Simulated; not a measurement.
The numbers below are computed, except where a source is named.
All-electron atom: Lu XIII in [Kr] 4d10 4f11 5s2 (the NIST ground configuration). Level of theory: scalar-relativistic Kohn-Sham, r2SCAN, spin-unpolarised, spherical densities, finite nucleus; meta-GGA in the generalised Kohn-Sham scheme; Fermi nuclear charge, rms radius 5.37 fm (a radial shooting solver on a logarithmic mesh with Libxc functionals).

Unscreened Slater integrals over Kohn-Sham orbitals (eV).

| integral | value |
|---|---|
| F0(4f,4f) | 41.415 |
| F2(4f,4f) | 20.522 |
| F4(4f,4f) | 13.054 |
| F6(4f,4f) | 9.4435 |
| F0(4f,5s) | 28.117 |
| G3(4f,5s) | 4.3337 |
| F0(4f,4d) | 43.230 |
| F2(4f,4d) | 21.354 |
| F4(4f,4d) | 13.784 |
| G1(4f,4d) | 24.809 |
| G3(4f,4d) | 15.894 |
| G5(4f,4d) | 11.327 |
| F0(4f,4p) | 44.475 |
| F2(4f,4p) | 22.196 |
| G2(4f,4p) | 19.286 |
| G4(4f,4p) | 13.457 |
| F0(5s,5s) | 23.814 |
| F0(5s,4d) | 28.743 |
| G2(5s,4d) | 3.2520 |
| F0(5s,4p) | 29.043 |
| G1(5s,4p) | 2.4653 |
| F0(4d,4d) | 45.631 |
| F2(4d,4d) | 23.285 |
| F4(4d,4d) | 15.630 |
| F0(4d,4p) | 46.987 |
| F2(4d,4p) | 24.180 |
| G1(4d,4p) | 30.657 |
| G3(4d,4p) | 19.269 |
| F0(4p,4p) | 48.531 |
| F2(4p,4p) | 25.451 |

Derived for the open shells (J is the average intra-shell exchange parameter used in DFT+U). 4f: F4/F2 = 0.636, F6/F2 = 0.460, J = (286 F2 + 195 F4 + 250 F6)/6435 = 1.675 eV.

The run behind this took 0.08 s of wall time on one thread (processor not recorded).
